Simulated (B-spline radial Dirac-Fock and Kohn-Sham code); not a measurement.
## Compton profile of Cm³⁰⁺

System: Cm³⁰⁺, [Kr] 4d10 4f14 5s2 5p4.

The run's input, task.json:

```json
{"items": [{
  "Z": 96,
  "q": 30,
  "cfg": [[1, 0, 2], [2, 0, 2], [2, 1, 6], [3, 0, 2], [3, 1, 6], [3, 2, 10], [4, 0, 2], [4, 1, 6], [4, 2, 10], [4, 3, 14], [5, 0, 2], [5, 1, 4]],
  "A": 247,
  "rrms": 5.8153,
  "do": ["scatter"],
  "s": [0.0, 0.1, 0.12, 0.14, 0.16, 0.19, 0.23, 0.27, 0.32, 0.37, 0.44, 0.52, 0.61, 0.72, 0.85, 1.01, 1.19, 1.4, 1.65, 1.95, 2.3, 2.72, 3.2],
  "pz": [0, 0.1, 0.2, 0.3, 0.4, 0.5, 0.6, 0.8, 1.0, 1.2, 1.4, 1.6, 1.8, 2.0, 2.5, 3.0, 4.0, 5.0, 7.0, 10.0, 15.0, 20.0, 30.0, 40.0, 60.0, 100.0],
  "hv_scatter": [1000, 2000, 5000, 10000, 17479.3, 30000, 100000, 500000]
}]}
```

Command: `python xray_run.py task.json out`

Method: the impulse approximation on configuration-average Dirac-Fock orbitals. Computed with a radial B-spline solver. pz is in atomic units of momentum; subshell profiles are per electron, for a selection of subshells; open shells are spread over both j values by their weights.

```csv
pz,J total,J 4s1/2,J 4p3/2,J 5p3/2
0,3.381,0.106,0.0737,0.133
0.3,3.372,0.105,0.0737,0.133
0.4,3.365,0.105,0.0737,0.133
0.5,3.357,0.104,0.0737,0.133
0.6,3.346,0.104,0.0737,0.133
0.8,3.320,0.102,0.0736,0.133
1,3.286,0.0996,0.0736,0.131
1.2,3.245,0.0970,0.0735,0.129
1.4,3.198,0.0939,0.0733,0.126
1.6,3.145,0.0905,0.0730,0.122
1.8,3.086,0.0869,0.0726,0.117
2,3.024,0.0829,0.0721,0.111
2.5,2.858,0.0724,0.0702,0.0906
3,2.691,0.0614,0.0672,0.0681
4,2.400,0.0411,0.0579,0.0316
5,2.171,0.0259,0.0454,0.0167
7,1.733,0.0128,0.0214,0.0141
10,1.112,0.0114,0.00664,0.00456
15,0.5691,0.00474,0.00520,0.00168
20,0.3275,0.00135,0.00229,0.000903
30,0.1331,0.000960,0.000401,0.000126
40,0.06495,0.000324,0.000361,0.000111
60,0.02166,3.79e-05,0.000125,3.96e-05
100,0.005280,2.59e-05,1.00e-05,3.17e-06
```

J(0) = 3.381. The 5s1/2 subshell gives the largest part, 11 %.

Mean momentum ⟨p⟩ by subshell (a.u.): 1s1/2 121, 2s1/2 43.0, 2p1/2 55.6, 2p3/2 43.5, 3s1/2 21.2, 3p1/2 25.2, 3p3/2 21.5, 3d3/2 25.9, 3d5/2 24.8, 4s1/2 11.5, 4p1/2 12.9, 4p3/2 11.4, 4d3/2 12.9, 4d5/2 12.5, 4f5/2 13.8, 4f7/2 13.6, 5s1/2 6.54, 5p1/2 7.13, 5p3/2 6.57.
